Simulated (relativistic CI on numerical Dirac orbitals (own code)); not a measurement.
# The 8-electron sequence from Ra⁸⁰⁺ to Lr⁹⁵⁺

Method of calculation: Dirac-Coulomb-Breit CI, KLI orbitals optimised for each configuration, QED by a radiative potential, unscaled Slater integrals (own radial code, finite nucleus).

Configuration list (outside the closed core 1s2): 2s2 2p4, 2s 2p5, 2p6, 2p5 3s, 2s2 2p3 3s, 2p5 3p, 2s2 2p3 3p. Levels of other configurations are missing.

Energies above each ion's lowest level, in eV. Levels are followed by their leading LS label, which can pass from one level to another where the coupling changes.

```csv
Ion,2s2 2p4 3P_2,2s2 2p4 1S_0,2s2 2p4 3P_1,2s2 2p4 1D_2,2s 2p5 3P°_2
Ra⁸⁰⁺,0,79.465,3175.4,3193.3,3717.7
Ac⁸¹⁺,0,80.909,3354.8,3372.6,3908.2
Th⁸²⁺,0,82.366,3543,3560.6,4106.5
Pa⁸³⁺,0,83.84,3740.6,3758,4315.6
Cm⁸⁸⁺,0,91.441,4883.4,4899.6,5513.2
Bk⁸⁹⁺,0,93.011,5146.7,5162.6,5787.7
Cf⁹⁰⁺,0,94.597,5422.9,5438.4,6074.7
Es⁹¹⁺,0,96.2,5712.8,5728,6375.5
Fm⁹²⁺,0,97.82,6016.8,6031.7,6689.9
Md⁹³⁺,0,99.459,6336,6350.5,7019.6
No⁹⁴⁺,0,101.11,6671.1,6685.2,7364.9
Lr⁹⁵⁺,0,102.79,7022.7,7036.4,7725.4
```

The lowest level keeps the configuration 2s2 2p4 and J = 2 throughout.

Between Z = 100 and 103 the energy of 2s2 2p4 1S_0 follows a local power law Z^1.7. For orientation: electrostatic splittings inside a shell grow about linearly with the screened charge, excitations that change n as its square, and fine structure as its fourth power; written in Z itself the exponents are larger, since the screened charge grows faster in proportion.

Cost: 12 timed runs behind this took 0.31 to 0.38 s of wall time each (median 0.32 s), on one thread (processor not recorded).
